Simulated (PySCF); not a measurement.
Bonds (- single, = double, # triple, : aromatic): C1-O2, O2-C3, C3-C4, C4-C5, C4=C6, C6-C7, C6-C8, C8-C9, C9-F10. C1 carries H11, H12, H13; C3 carries H14, H15; C5 carries H16, H17, H18; C7 carries H19, H20, H21; C8 carries H22, H23; C9 carries H24, H25. Stereochemistry as in COC/C(C)=C(/C)CCF.

[PySCF: PBE0/pcSseg-1 with gauge-including orbitals; GFN2-xTB structure; one computed conformer; isolated molecule; non-relativistic Hamiltonian; averaged over atoms made equivalent by symmetry, fast rotation or ring inversion]

Referencing at the same level of theory: ¹³C, ¹H vs TMS; H2O for ¹⁷O; ¹⁹F against CFCl3.

| atoms | nucleus | count | δ (ppm) |
| --- | --- | --- | --- |
| C9 | ¹³C | 1 | 86.4 |
| C7 | ¹³C | 1 | 25.1 |
| H11/H12/H13 | ¹H | 3 | 3.56 |
| C6 | ¹³C | 1 | ? |
| H24/H25 | ¹H | 2 | ? |
| C1 | ¹³C | 1 | 60.4 |
| C5 | ¹³C | 1 | 23.0 |
| C3 | ¹³C | 1 | 78.8 |
| C4 | ¹³C | 1 | 138.8 |
| F10 | ¹⁹F | 1 | -238.3 |
| O2 | ¹⁷O | 1 | 33.6 |
| H22/H23 | ¹H | 2 | ? |
| H16/H17/H18 | ¹H | 3 | ? |
| H19/H20/H21 | ¹H | 3 | 1.92 |
| H14/H15 | ¹H | 2 | 3.86 |
| C8 | ¹³C | 1 | ? |

**Question.** Complete the table.

**Answer.** 
- C6: 139.7 ppm, fully substituted alkene carbon; the olefinic region
- C8: 43.6 ppm, allylic sp3 CH2; a saturated carbon with 2 carbon neighbours and no heteroatom attached
- H24/H25: 4.75 ppm, hydrogen on an sp3 CH2 bonded to F; its carbon carries F, which withdraws density
- H22/H23: 2.73 ppm, hydrogen on an allylic sp3 CH2; allylic position
- H16/H17/H18: 1.86 ppm, hydrogen on an allylic methyl carbon; allylic position

Shifts are as computed. Against solution values, carbons near 30 ppm lie about +3 ppm off and those near 130 ppm about +5 ppm. Of 1211 compounds with measured shifts, 218 miss one by over three times the rms of a fit or turn the order of signals round; such compounds aren't used in these exercises. Unscaled 19F shifts against computed CFCl3 carry errors that often reach 10 to 50 ppm. Experimental scales use liquid or dissolved standards, which lie at an offset from isolated H2O (liquid H2O: subtract about 36 ppm).

Run time: the PBE0/pcSseg-1 NMR shielding run behind this (25 atoms in its input) took 60 s of wall time on one thread (processor not recorded).
